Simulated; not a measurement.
Reactions of `C[SiH](N)[CH2][AlH2]`.

Calculated with an electronic-structure code (gas phase, PBE0-D4/def2-TZVP geometries, no zero-point term in ΔE). CCSD(T)/CBS adds triple-zeta CCSD(T) − MP2 to the extrapolated MP2 energy (def2 sets, frozen cores). This one scheme is used for every species, atoms too. DFT in def2-TZVPP. Open shells (•) are unrestricted, without spin–orbit coupling. Spin–orbit coupling would lower the free atoms: a little for Al, C, Si. Each species was taken in one conformer, which may not be the lowest. Close contacts that the SMILES don't draw, and that count in the energies: Al···F 2.03 Å in `N[SiH](F)[CH2][AlH2]`; H···Al 1.95 Å in `BN([SiH3])[CH2][AlH2]`.

```
                                                                  reaction  PBE0-D4 (eV)  PBE-D4 (eV)  CCSD(T)/CBS(def2) (eV)
                         `C[SiH](N)[CH2][AlH2]` → `[CH3][AlH2]` + `C[Si]N`          1.87         1.71                    1.80
               `C[SiH](N)[CH2][AlH2]` + H₂S → `C[SiH](N)S` + `[CH3][AlH2]`         -0.58        -0.58                   -0.56
                        `C[SiH](N)[CH2][AlH2]` → `C[CH2][AlH2]` + `N[SiH]`          2.49         2.34                    2.43
   `C[SiH](N)[CH2][AlH2]` + `O[SiH3]` → `C[SiH](N)[SiH2]O` + `[CH3][AlH2]`          0.17         0.10                    0.30
               `C[SiH](N)[CH2][AlH2]` + H–F → `N[SiH](F)[CH2][AlH2]` + CH₄         -1.91        -1.90                   -1.95
`C[SiH](N)[CH2][AlH2]` + `BN[SiH3]` → `BN([SiH3])[CH2][AlH2]` + `C[SiH2]N`          0.81         0.76                    0.83
     `C[SiH](N)[CH2][AlH2]` + `[AlH3]` → `C[SiH](N)[AlH2]` + `[CH3][AlH2]`          0.18         0.13                    0.28
                    `C[SiH](N)[CH2][AlH2]` → Al• + 2 C• + 10 H• + N• + Si•         53.23        53.66                   53.50
             `C[SiH](N)[CH2][AlH2]` + CH₃OH → `CO[CH2][AlH2]` + `C[SiH2]N`          1.22         1.17                    1.23
                   `C[SiH](N)[CH2][AlH2]` + NH₃ → `C[SiH](N)CN` + `[AlH3]`          1.10         1.10                    1.14
```

Largest T1 diagnostic: 0.018, for Al•.

Wall-clock times of runs on species here (2 to 15 atoms): PBE0-D4/def2-TZVPP single point (21 runs), 0.15 to 5.5 s each; PBE-D4/def2-TZVPP single point (21 runs), 0.2 to 4.1 s each; PBE0-D4/def2-TZVP relaxation (21 runs), 0.6 s to 1.8 min each; CCSD(T)/def2-TZVPP single point (21 runs), 0.25 s to 19 min each; PBE0-D4/def2-TZVP vibrational analysis (16 runs), 1.2 s to 5 min each. They ran on 2 to 4 threads of various AMD EPYC, Arm Neoverse and Intel Xeon processors (where recorded). Some hosts were shared with other jobs. The program was a development build.
